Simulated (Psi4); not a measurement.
C4H16Ga2N2, singlet, geometry from GFN2-xTB (such geometries of metal compounds can be far from the true shape); Psi4 1.11 with HF/STO-3G.

Input for Psi4:
```
memory 2 GB

molecule mol {
0 1
Ga    1.486028   -0.028705    0.002777
Ga   -1.486028    0.028705   -0.002524
N     0.027352    1.416683    0.007222
H     0.040769    2.036521   -0.802356
H     0.037680    2.026794    0.824221
C     2.296785   -0.045273    1.857295
H     2.907179   -0.936295    2.029147
H     1.508381   -0.030417    2.616204
H     2.941128    0.821343    2.030009
C     2.286083   -0.043247   -1.856313
H     2.895255   -0.934106   -2.033101
H     2.929206    0.823596   -2.032240
H     1.492823   -0.027556   -2.610200
N    -0.027376   -1.416689    0.005834
H    -0.037889   -2.035789   -0.804351
H    -0.040631   -2.027544    0.822234
C    -2.303427    0.043586    1.849091
H    -2.948384   -0.823187    2.018705
H    -2.914435    0.934451    2.019566
H    -1.517749    0.028037    2.610807
C    -2.279415    0.044941   -1.864455
H    -2.921901   -0.821740   -2.043475
H    -1.483458    0.029935   -2.615508
H    -2.887951    0.935962   -2.042614
}

set {
  basis sto-3g
  reference rhf
  scf_type pk
  puream true
  d_convergence 1e-8
}

energy('scf')
print_variables()
```

Output, abridged:

```
   => Loading Basis Set <=

    Name: STO-3G
    Role: ORBITAL
    Keyword: BASIS

         ---------------------------------------------------------
                                   SCF
               by Justin Turney, Rob Parrish, Andy Simmonett
                          and Daniel G. A. Smith
                              RHF Reference
         ---------------------------------------------------------

  ==> Geometry <==

    Molecular point group: c1
    Full point group: C1

    Geometry (in Angstrom), charge = 0, multiplicity = 1:

       Center              X                  Y                   Z               Mass
    ------------   -----------------  -----------------  -----------------  -----------------
         GA           1.486028003886    -0.028705021831     0.002713408402    68.925573500000
         GA          -1.486027996114     0.028704978169    -0.002587591598    68.925573500000
         N            0.027352003886     1.416682978169     0.007158408402    14.003074004430
         H            0.040769003886     2.036520978169    -0.802419591598     1.007825032230
         H            0.037680003886     2.026793978169     0.824157408402     1.007825032230
         C            2.296785003886    -0.045273021831     1.857231408402    12.000000000000
         H            2.907179003886    -0.936295021831     2.029083408402     1.007825032230
         H            1.508381003886    -0.030417021831     2.616140408402     1.007825032230
         H            2.941128003886     0.821342978169     2.029945408402     1.007825032230
         C            2.286083003886    -0.043247021831    -1.856376591598    12.000000000000
         H            2.895255003886    -0.934106021831    -2.033164591598     1.007825032230
         H            2.929206003886     0.823595978169    -2.032303591598     1.007825032230
         H            1.492823003886    -0.027556021831    -2.610263591598     1.007825032230
         N           -0.027375996114    -1.416689021831     0.005770408402    14.003074004430
         H           -0.037888996114    -2.035789021831    -0.804414591598     1.007825032230
         H           -0.040630996114    -2.027544021831     0.822170408402     1.007825032230
         C           -2.303426996114     0.043585978169     1.849027408402    12.000000000000
         H           -2.948383996114    -0.823187021831     2.018641408402     1.007825032230
         H           -2.914434996114     0.934450978169     2.019502408402     1.007825032230
         H           -1.517748996114     0.028036978169     2.610743408402     1.007825032230
         C           -2.279414996114     0.044940978169    -1.864518591598    12.000000000000
         H           -2.921900996114    -0.821740021831    -2.043538591598     1.007825032230
         H           -1.483457996114     0.029934978169    -2.615571591598     1.007825032230
         H           -2.887950996114     0.935961978169    -2.042677591598     1.007825032230

  Running in c1 symmetry.

  Rotational constants: A =      0.05472  B =      0.02363  C =      0.01953 [cm^-1]
  Rotational constants: A =   1640.56103  B =    708.27993  C =    585.35430 [MHz]
  Nuclear repulsion = 1070.627855910118569

  Charge       = 0
  Multiplicity = 1
  Electrons    = 116
  Nalpha       = 58
  Nbeta        = 58

  ==> Algorithm <==

  SCF Algorithm Type is PK.
  DIIS enabled.
  MOM disabled.
  Fractional occupation disabled.
  Guess Type is SAD.
  Energy threshold   = 1.00e-06
  Density threshold  = 1.00e-08
  Integral threshold = 1.00e-12

  ==> Primary Basis <==

  Basis Set: STO-3G
    Blend: STO-3G
    Number of shells: 50
    Number of basis functions: 82
    Number of Cartesian functions: 84
    Spherical Harmonics?: true
    Max angular momentum: 2

  ==> Integral Setup <==

  Using in-core PK algorithm.
   Calculation information:
      Number of atoms:                  24
      Number of AO shells:              50
      Number of primitives:            150
      Number of atomic orbitals:        84
      Number of basis functions:        82

      Integral cutoff                 1.00e-12
      Number of threads:                 1

  Performing in-core PK
  Using 11583812 doubles for integral storage.
  We computed 635913 shell quartets total.
  Whereas there are 813450 unique shell quartets.

  ==> DiskJK: Disk-Based J/K Matrices <==

    J tasked:                  Yes
    K tasked:                  Yes
    wK tasked:                  No
    Schwarz Cutoff:          1E-12

  Minimum eigenvalue in the overlap matrix is 2.2572080662E-01.
  Reciprocal condition number of the overlap matrix is 9.0155459590E-02.
    Using symmetric orthogonalization.

  ==> Pre-Iterations <==

  SCF Guess: Superposition of Atomic Densities via on-the-fly atomic UHF (no occupation information).

   -------------------------
    Irrep   Nso     Nmo
   -------------------------
     A         82      82
   -------------------------
    Total      82      82
   -------------------------

  ==> Iterations <==

                        Total Energy        Delta E     RMS |[F,P]|

   @RHF iter SAD: -4057.66247820442823   -4.05766e+03   0.00000e+00
   @RHF iter   1: -4067.13719492892051   -9.47472e+00   1.40099e-02 ADIIS/DIIS
   @RHF iter   2: -4068.21616704590588   -1.07897e+00   5.84642e-03 ADIIS/DIIS
   @RHF iter   3: -4068.36873250455665   -1.52565e-01   9.89403e-04 ADIIS/DIIS
   @RHF iter   4: -4068.37541749189359   -6.68499e-03   1.65120e-04 ADIIS/DIIS
   @RHF iter   5: -4068.37575438966041   -3.36898e-04   7.04900e-05 DIIS
   @RHF iter   6: -4068.37582183391942   -6.74443e-05   3.44983e-05 DIIS
   @RHF iter   7: -4068.37584942683043   -2.75929e-05   1.37859e-05 DIIS
   @RHF iter   8: -4068.37585429100682   -4.86418e-06   5.96580e-06 DIIS
   @RHF iter   9: -4068.37585530867727   -1.01767e-06   2.22867e-06 DIIS
   @RHF iter  10: -4068.37585546238188   -1.53705e-07   4.81939e-07 DIIS
   @RHF iter  11: -4068.37585546660284   -4.22096e-09   8.52131e-08 DIIS
   @RHF iter  12: -4068.37585546673290   -1.30058e-10   2.46756e-08 DIIS
   @RHF iter  13: -4068.37585546673927   -6.36646e-12   4.80118e-09 DIIS
  Energy and wave function converged.

  ==> Post-Iterations <==

    Orbital Energies [Eh]
    ---------------------

    Doubly Occupied:

[...]
      58A     -0.207959

    Virtual:

[...]
    Final Occupation by Irrep:
              A
    DOCC [    58 ]
    NA   [    58 ]
    NB   [    58 ]

  @RHF Final Energy: -4068.37585546673927

   => Energetics <=

    Nuclear Repulsion Energy =           1070.6278559101185692
    One-Electron Energy =               -7840.3263515567168724
    Two-Electron Energy =                2701.3226401798592633
    Total Energy =                      -4068.3758554667392673

Computation Completed

Properties will be evaluated at   0.000000,   0.000000,   0.000000 [a0]

Properties computed using the SCF density matrix

 Multipole Moments:

 ------------------------------------------------------------------------------------
     Multipole            Electronic (a.u.)      Nuclear  (a.u.)        Total (a.u.)
 ------------------------------------------------------------------------------------

 L = 1.  Multiply by 2.5417464519 to convert [e a0] to [Debye]
 Dipole X            :         -0.0000350            0.0000216           -0.0000134
 Dipole Y            :         -0.0000089            0.0000047           -0.0000042
 Dipole Z            :          0.0226238           -0.0139568            0.0086670
 Magnitude           :                                                    0.0086670

 ------------------------------------------------------------------------------------

  Variable Map:
  ----------------------------------------------------------------------------
[...]
  Array Variable Map:
  ----------------------------------------------------------------------------
[...]
[...]
```
